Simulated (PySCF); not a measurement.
**Shieldings and the share of exact exchange**

Molecule: `InChI=1S/C2H4BBrO/c1-2-5-3-4/h2-3H,1H2`.

Geometry:
| atom | x (Å) | y (Å) | z (Å) |
| --- | --- | --- | --- |
| C1 | -0.945 | -0.004 | 0.176 |
| C2 | -0.221 | 0.659 | -0.719 |
| O3 | 1.076 | 0.380 | -1.033 |
| B4 | 2.176 | 0.297 | -0.271 |
| Br5 | 2.188 | 0.726 | 1.603 |
| H6 | -0.532 | -0.820 | 0.772 |
| H7 | -1.990 | 0.273 | 0.325 |
| H8 | -0.627 | 1.467 | -1.336 |
| H9 | 3.205 | -0.047 | -0.789 |

GIAO shieldings (ppm, equivalent atoms averaged) in PySCF 2.14 on the PBE0-D3(BJ)/def2-SVP geometry, basis pcSseg-2, gas phase, non-relativistic:

| functional | exact exchange (%) | σ(O3) | σ(B4) | σ(Br5) |
| --- | --- | --- | --- | --- |
| BLYP | 0 | 48.3 | 49.4 | 2230.3 |
| BP86 | 0 | 50.9 | 52.9 | 2247.1 |
| PBE | 0 | 48.4 | 52.0 | 2244.8 |
| B3LYP | 20 | 67.2 | 53.2 | 2292.8 |
| PBE0 | 25 | 72.3 | 56.7 | 2323.4 |
| mPW1PW91 | 25 | 73.3 | 56.7 | 2323.0 |
| HF | 100 | 137.0 | 71.9 | 2496.3 |

**Question.** Fit each shielding as a line in the percentage of exact exchange.

**Answer.** σ(O3) = 49.7 + 0.88 x (rms 1.1 ppm); σ(B4) = 51.1 + 0.21 x (rms 1.3 ppm); σ(Br5) = 2246.1 + 2.56 x (rms 9.6 ppm). The functionals also differ in their semilocal parts, which the line can't hold; Hartree–Fock has no correlation at all.

**Question.** What does the line predict for BHandHLYP (50 %), and what does the run give?

**Answer.** σ(O3): 93.7 predicted, 94.4 computed; σ(B4): 61.6 predicted, 59.4 computed; σ(Br5): 2374.1 predicted, 2374.8 computed ppm.

Time and hardware: 8 timed runs behind this (inputs of 9 atoms) needed 19 to 49 s of wall time each (median 41 s), on one thread of Arm Neoverse V1. For example: HF/pcSseg-2 NMR shielding, 19 s; B3LYP/pcSseg-2 NMR shielding, 30 s; PBE/pcSseg-2 NMR shielding, 41 s; BLYP/pcSseg-2 NMR shielding, 41 s; PBE0/pcSseg-2 NMR shielding, 48 s; mPW1PW91/pcSseg-2 NMR shielding, 49 s. This isn't a like-for-like benchmark. The hosts were shared, so the times are rough.
